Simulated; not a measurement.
The numbers are results of B3LYP-D3(BJ)/def2-TZVP, not measurements. In this run, a closed-shell singlet throughout, the bonds changed from the drawn structure [CH2]CC[CH2]: it split into two ethylene molecules. No frequencies were computed at this level; a stability line speaks of the orbitals, not of the geometry.

Input:
```yaml
crystal:
  periodic: [false, false, false]
  atoms:
    - { symbol: C, position_ang: [1.787073, 0.080818, -0.574158] }
    - { symbol: C, position_ang: [0.559783, -0.180494, 0.289125] }
    - { symbol: C, position_ang: [-0.664085, 0.036939, -0.597106] }
    - { symbol: C, position_ang: [-1.961419, -0.18059, 0.099423] }
    - { symbol: H, position_ang: [2.615949, -0.601703, -0.355583] }
    - { symbol: H, position_ang: [2.072835, 1.124201, -0.463829] }
    - { symbol: H, position_ang: [0.578626, 0.549307, 1.122249] }
    - { symbol: H, position_ang: [0.616156, -1.203959, 0.693785] }
    - { symbol: H, position_ang: [-0.622919, -0.588185, -1.497677] }
    - { symbol: H, position_ang: [-0.547836, 1.096395, -0.962032] }
    - { symbol: H, position_ang: [-2.491333, 0.767331, 0.295971] }
    - { symbol: H, position_ang: [-1.94283, -0.90006, 0.915587] }
basis:
  gaussian: { orbitals: def2-tzvp }
hamiltonian:
  xc: b3lyp
  dispersion: d3bj
relax:
  max_steps: 150
```

Output:

```
[...]
1072 factors; their error is unknown
mean field evaluation 1: about -4262.1892 eV, gradient 7.0e1 eV
mean field evaluation 2: about -4232.9868 eV, gradient 1.1e2 eV
mean field evaluation 4: about -4263.5169 eV, gradient 5.1e1 eV
mean field evaluation 8: about -4274.8556 eV, gradient 1.0e0 eV
mean field evaluation 16: about -4274.8256 eV, gradient 6.0e-2 eV
mean field -4274.82562388 eV, -157.0969440968 hartree, gradient 3.2e-5 eV, S^2 0.000000; 0 other end points of the search recorded, 0 dependent functions left out
reference -4274.82589068 eV, -157.0969539016 hartree; 16, 16 occupied and 156, 156 virtual orbitals, 1072 factors
relax step   1: F+E_penalty+E_count = -4275.17820162 eV  Δ(F+E_penalty+E_count) = +0.000e0 eV  max|allowed force component| = 3.525e0 eV/Å  Δτ_max = 0.0000 Å  (36 SCF iters, accepted)
these checks for a lower state are left out or cut short: starts, cluster_reference, orbital_swaps, neighbouring_geometries, increment
1072 factors; their error is unknown
mean field evaluation 32: about -4275.6595 eV, gradient 1.1e-5 eV
mean field -4275.65950176 eV, -157.1275885437 hartree, gradient 1.1e-5 eV, S^2 0.000000; 0 other end points of the search recorded, 0 dependent functions left out
reference -4275.65976979 eV, -157.1275983934 hartree; 16, 16 occupied and 156, 156 virtual orbitals, 1072 factors
relax step   2: F+E_penalty+E_count = -4276.00566267 eV  Δ(F+E_penalty+E_count) = -8.275e-1 eV  max|allowed force component| = 3.213e0 eV/Å  Δτ_max = 0.1931 Å  (39 SCF iters, accepted)
these checks for a lower state are left out or cut short: starts, cluster_reference, orbital_swaps, neighbouring_geometries, increment
1072 factors; their error is unknown
mean field -4276.74551871 eV, -157.1674989303 hartree, gradient 1.0e-5 eV, S^2 0.000000; 0 other end points of the search recorded, 0 dependent functions left out
reference -4276.74578244 eV, -157.1675086222 hartree; 16, 16 occupied and 156, 156 virtual orbitals, 1072 factors
relax step   3: F+E_penalty+E_count = -4277.09042320 eV  Δ(F+E_penalty+E_count) = -1.085e0 eV  max|allowed force component| = 2.376e0 eV/Å  Δτ_max = 0.2000 Å  (37 SCF iters, accepted)
these checks for a lower state are left out or cut short: starts, cluster_reference, orbital_swaps, neighbouring_geometries, increment
1072 factors; their error is unknown
mean field -4277.80170280 eV, -157.2063129797 hartree, gradient 1.5e-5 eV, S^2 0.000000; 0 other end points of the search recorded, 0 dependent functions left out
reference -4277.80197266 eV, -157.2063228969 hartree; 16, 16 occupied and 156, 156 virtual orbitals, 1072 factors
relax step   4: F+E_penalty+E_count = -4278.16618528 eV  Δ(F+E_penalty+E_count) = -1.076e0 eV  max|allowed force component| = 2.933e0 eV/Å  Δτ_max = 0.1948 Å  (35 SCF iters, accepted)
these checks for a lower state are left out or cut short: starts, cluster_reference, orbital_swaps, neighbouring_geometries, increment
1072 factors; their error is unknown
mean field -4278.47491076 eV, -157.2310529160 hartree, gradient 9.8e-6 eV, S^2 0.000000; 0 other end points of the search recorded, 0 dependent functions left out
reference -4278.47518415 eV, -157.2310629627 hartree; 16, 16 occupied and 156, 156 virtual orbitals, 1072 factors
relax step   5: F+E_penalty+E_count = -4278.82494579 eV  Δ(F+E_penalty+E_count) = -6.588e-1 eV  max|allowed force component| = 1.291e0 eV/Å  Δτ_max = 0.1999 Å  (34 SCF iters, accepted)
these checks for a lower state are left out or cut short: starts, cluster_reference, orbital_swaps, neighbouring_geometries, increment
1072 factors; their error is unknown
mean field evaluation 64: about -4278.7181 eV, gradient 1.2e-5 eV
mean field -4278.71807590 eV, -157.2399890700 hartree, gradient 1.2e-5 eV, S^2 0.000000; 0 other end points of the search recorded, 0 dependent functions left out
reference -4278.71835151 eV, -157.2399991984 hartree; 16, 16 occupied and 156, 156 virtual orbitals, 1072 factors
relax step   6: F+E_penalty+E_count = -4279.04494133 eV  Δ(F+E_penalty+E_count) = -2.200e-1 eV  max|allowed force component| = 4.566e-1 eV/Å  Δτ_max = 0.1948 Å  (30 SCF iters, accepted)
these checks for a lower state are left out or cut short: starts, cluster_reference, orbital_swaps, neighbouring_geometries, increment
1072 factors; their error is unknown
mean field -4278.83682014 eV, -157.2443528405 hartree, gradient 8.8e-6 eV, S^2 0.000000; 0 other end points of the search recorded, 0 dependent functions left out
reference -4278.83710313 eV, -157.2443632402 hartree; 16, 16 occupied and 156, 156 virtual orbitals, 1072 factors
relax step   7: F+E_penalty+E_count = -4279.13556594 eV  Δ(F+E_penalty+E_count) = -9.062e-2 eV  max|allowed force component| = 5.460e-1 eV/Å  Δτ_max = 0.1728 Å  (30 SCF iters, accepted)
these checks for a lower state are left out or cut short: starts, cluster_reference, orbital_swaps, neighbouring_geometries, increment
1072 factors; their error is unknown
mean field -4278.85893548 eV, -157.2451655641 hartree, gradient 8.5e-6 eV, S^2 0.000000; 0 other end points of the search recorded, 0 dependent functions left out
reference -4278.85922220 eV, -157.2451761007 hartree; 16, 16 occupied and 156, 156 virtual orbitals, 1072 factors
relax step   8: F+E_penalty+E_count = -4279.14494185 eV  Δ(F+E_penalty+E_count) = -9.376e-3 eV  max|allowed force component| = 3.566e-1 eV/Å  Δτ_max = 0.2000 Å  (30 SCF iters, accepted)
these checks for a lower state are left out or cut short: starts, cluster_reference, orbital_swaps, neighbouring_geometries, increment
1072 factors; their error is unknown
mean field -4278.87623705 eV, -157.2458013850 hartree, gradient 1.1e-5 eV, S^2 0.000000; 0 other end points of the search recorded, 0 dependent functions left out
reference -4278.87652291 eV, -157.2458118904 hartree; 16, 16 occupied and 156, 156 virtual orbitals, 1072 factors
relax step   9: F+E_penalty+E_count = -4279.16169195 eV  Δ(F+E_penalty+E_count) = -1.675e-2 eV  max|allowed force component| = 1.282e-1 eV/Å  Δτ_max = 0.1531 Å  (29 SCF iters, accepted)
these checks for a lower state are left out or cut short: starts, cluster_reference, orbital_swaps, neighbouring_geometries, increment
1072 factors; their error is unknown
mean field -4278.89181898 eV, -157.2463740104 hartree, gradient 2.6e-5 eV, S^2 0.000000; 0 other end points of the search recorded, 0 dependent functions left out
reference -4278.89210837 eV, -157.2463846454 hartree; 16, 16 occupied and 156, 156 virtual orbitals, 1072 factors
relax step  10: F+E_penalty+E_count = -4279.16832694 eV  Δ(F+E_penalty+E_count) = -6.635e-3 eV  max|allowed force component| = 3.085e-2 eV/Å  Δτ_max = 0.0858 Å  (30 SCF iters, accepted)
these checks for a lower state are left out or cut short: starts, cluster_reference, orbital_swaps, neighbouring_geometries, increment
1072 factors; their error is unknown
mean field evaluation 96: about -4278.8960 eV, gradient 3.1e-4 eV
mean field -4278.89600324 eV, -157.2465277791 hartree, gradient 2.6e-5 eV, S^2 0.000000; 0 other end points of the search recorded, 0 dependent functions left out
reference -4278.89629366 eV, -157.2465384518 hartree; 16, 16 occupied and 156, 156 virtual orbitals, 1072 factors
relax step  11: F+E_penalty+E_count = -4279.16962767 eV  Δ(F+E_penalty+E_count) = -1.301e-3 eV  max|allowed force component| = 5.852e-3 eV/Å  Δτ_max = 0.0376 Å  (31 SCF iters, accepted)
these checks for a lower state are left out or cut short: starts, cluster_reference, orbital_swaps, neighbouring_geometries, increment
1072 factors; their error is unknown
mean field -4278.90391471 eV, -157.2468185204 hartree, gradient 7.4e-6 eV, S^2 0.000000; 0 other end points of the search recorded, 0 dependent functions left out
reference -4278.90420719 eV, -157.2468292688 hartree; 16, 16 occupied and 156, 156 virtual orbitals, 1072 factors
relax step  12: F+E_penalty+E_count = -4279.17154365 eV  Δ(F+E_penalty+E_count) = -1.916e-3 eV  max|allowed force component| = 3.545e-2 eV/Å  Δτ_max = 0.1089 Å  (29 SCF iters, accepted)
these checks for a lower state are left out or cut short: starts, cluster_reference, orbital_swaps, neighbouring_geometries, increment
1072 factors; their error is unknown
mean field -4278.90620330 eV, -157.2469026246 hartree, gradient 7.1e-6 eV, S^2 0.000000; 0 other end points of the search recorded, 0 dependent functions left out
reference -4278.90649618 eV, -157.2469133877 hartree; 16, 16 occupied and 156, 156 virtual orbitals, 1072 factors
relax step  13: F+E_penalty+E_count = -4279.17214385 eV  Δ(F+E_penalty+E_count) = -6.002e-4 eV  max|allowed force component| = 4.421e-2 eV/Å  Δτ_max = 0.0628 Å  (30 SCF iters, accepted)
these checks for a lower state are left out or cut short: starts, cluster_reference, orbital_swaps, neighbouring_geometries, increment
1072 factors; their error is unknown
mean field -4278.90687364 eV, -157.2469272589 hartree, gradient 2.3e-5 eV, S^2 0.000000; 0 other end points of the search recorded, 0 dependent functions left out
reference -4278.90716639 eV, -157.2469380174 hartree; 16, 16 occupied and 156, 156 virtual orbitals, 1072 factors
relax step  14: F+E_penalty+E_count = -4279.17253336 eV  Δ(F+E_penalty+E_count) = -3.895e-4 eV  max|allowed force component| = 2.700e-2 eV/Å  Δτ_max = 0.0492 Å  (29 SCF iters, accepted)
these checks for a lower state are left out or cut short: starts, cluster_reference, orbital_swaps, neighbouring_geometries, increment
1072 factors; their error is unknown
mean field -4278.90636293 eV, -157.2469084907 hartree, gradient 6.9e-6 eV, S^2 0.000000; 0 other end points of the search recorded, 0 dependent functions left out
reference -4278.90665507 eV, -157.2469192267 hartree; 16, 16 occupied and 156, 156 virtual orbitals, 1072 factors
relax step  15: F+E_penalty+E_count = -4279.17266653 eV  Δ(F+E_penalty+E_count) = -1.332e-4 eV  max|allowed force component| = 3.122e-2 eV/Å  Δτ_max = 0.0481 Å  (30 SCF iters, accepted)
these checks for a lower state are left out or cut short: starts, cluster_reference, orbital_swaps, neighbouring_geometries, increment
1072 factors; their error is unknown
mean field evaluation 128: about -4278.9238 eV, gradient 1.3e0 eV
mean field -4278.90584872 eV, -157.2468895939 hartree, gradient 1.9e-5 eV, S^2 0.000000; 0 other end points of the search recorded, 0 dependent functions left out
reference -4278.90614052 eV, -157.2469003172 hartree; 16, 16 occupied and 156, 156 virtual orbitals, 1072 factors
relax step  16: F+E_penalty+E_count = -4279.17285036 eV  Δ(F+E_penalty+E_count) = -1.838e-4 eV  max|allowed force component| = 2.096e-2 eV/Å  Δτ_max = 0.0279 Å  (30 SCF iters, accepted)
these checks for a lower state are left out or cut short: starts, cluster_reference, orbital_swaps, neighbouring_geometries, increment
1072 factors; their error is unknown
mean field -4278.90628559 eV, -157.2469056487 hartree, gradient 2.0e-5 eV, S^2 0.000000; 0 other end points of the search recorded, 0 dependent functions left out
reference -4278.90657760 eV, -157.2469163799 hartree; 16, 16 occupied and 156, 156 virtual orbitals, 1072 factors
relax step  17: F+E_penalty+E_count = -4279.17291867 eV  Δ(F+E_penalty+E_count) = -6.831e-5 eV  max|allowed force component| = 8.007e-3 eV/Å  Δτ_max = 0.0097 Å  (30 SCF iters, accepted)
1072 factors; their error is unknown
mean field evaluation 160: about -4278.9063 eV, gradient 6.6e-3 eV
mean field -4278.90628559 eV, -157.2469056487 hartree, gradient 2.1e-5 eV, S^2 0.000000; 1 other end points of the search recorded, 0 dependent functions left out
reference -4278.90657760 eV, -157.2469163799 hartree; 16, 16 occupied and 156, 156 virtual orbitals, 1072 factors
Total energy: -4279.17321068 eV, -157.2567149648 hartree
Atom 0 at     2.657073     0.172117    -0.149583 Å, force    -0.008006    -0.000694    -0.003713 eV/Å
Atom 1 at     1.598212    -0.089864     0.602327 Å, force     0.007057     0.001527     0.001661 eV/Å
Atom 2 at    -1.596180    -0.000785    -0.792039 Å, force    -0.003279     0.000607     0.006523 eV/Å
Atom 3 at    -2.658881    -0.081092    -0.004950 Å, force     0.001691     0.001592    -0.007937 eV/Å
Atom 4 at     3.226058    -0.616286    -0.627679 Å, force    -0.000942     0.000916     0.001764 eV/Å
Atom 5 at     2.998364     1.186274    -0.320422 Å, force    -0.001443    -0.005362     0.005458 eV/Å
Atom 6 at     1.025978     0.696351     1.078766 Å, force    -0.000418    -0.001679    -0.002928 eV/Å
Atom 7 at     1.253716    -1.102765     0.771697 Å, force     0.004234     0.004913    -0.002159 eV/Å
Atom 8 at    -1.123378    -0.882609    -1.206892 Å, force    -0.005197     0.005541     0.004814 eV/Å
Atom 9 at    -1.147773     0.950069    -1.052099 Å, force    -0.001883    -0.002295    -0.001009 eV/Å
Atom 10 at    -3.129273     0.802387     0.410457 Å, force     0.007031    -0.006673    -0.003198 eV/Å
Atom 11 at    -3.103916    -1.033797     0.256172 Å, force     0.001155     0.001608     0.000723 eV/Å
Dipole moment:    -0.000345    -0.000375    -0.000295 e Å
```

Cost: very roughly 80 core-seconds.
